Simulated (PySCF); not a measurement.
HSe, SMILES [SeH] (connectivity only; charge and spin as stated), charge -1, multiplicity 1. Heavy atoms are numbered as in [SeH:1]. Hydrogens are named by the atom that carries them.

The structure is a stationary point at PBE0-D3(BJ)/def2-TZVPD. The multiplicity is an assumed one; other spin states were not compared.

Calculation: M06-2X/def2-TZVPD in PySCF.

Mulliken values depend strongly on the basis, most of all with diffuse functions as here. ESP charges are fitted to the potential on shells at 1.4 to 2.0 van der Waals radii. Atomic charges (e), one atom of each kind:

```tsv
atom	meta-Löwdin	IAO	ESP fit	Mulliken
Se1 (SeH)	-0.99	-0.99	-1.07	-1.03
H on Se1	-0.01	-0.01	0.07	0.03
```
